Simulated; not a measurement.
Isolated molecules relaxed with PBE0-D4/def2-TZVP; ΔE leaves out vibrations. CCSD(T)/CBS is the MP2 limit (def2-TZVPP, def2-QZVPP) plus CCSD(T) − MP2 in def2-TZVPP, frozen cores. Functionals use def2-TZVPP. One conformer a species, not always the lowest.

`B[SiH](F)CC` → `CC([SiH3])BF`  (isomerisation)

```tsv
level	ΔE (kJ/mol)
r2SCAN-D4	-58.9
PBE0-D4	-59.4
ωB97X-V	-55.1
ωB97M-V	-61.3
SCS-MP2/def2-TZVPP	-57.3
MP2/def2-QZVPP	-59.1
HF/CBS(def2)	-43.8
CCSD/CBS(def2)	-49.9
```

Question: What does CCSD(T)/CBS give? (Estimate.)

Answer: the program gave: -53.4 kJ/mol. The listed levels differ from it by -5.5, -6.0, -1.7, -7.9, -3.9, -5.7, 9.6, 3.5 kJ/mol.

Largest T1 diagnostic among the species: 0.012.

In def2-TZVPP, CCSD(T) changes the Hartree–Fock value by −13.0 kJ/mol (the triples alone add −3.5 kJ/mol) and MP2 changes it by −17.1 kJ/mol.

CCSD(T)/CBS has its own doubt, a few kJ/mol and more with outer-core shells, so smaller differences from it don't rank the levels.

Wall-clock times of runs on species here (13 atoms): PBE0-D4/def2-TZVPP single point (2 runs), 2.7 to 3.2 s each; PBE0-D4/def2-TZVP vibrational analysis, 2.5 min. They ran on 4 threads of Arm Neoverse V2 or Intel Xeon 6975P-C. The hosts were shared, so the times are rough. The program was a development build.
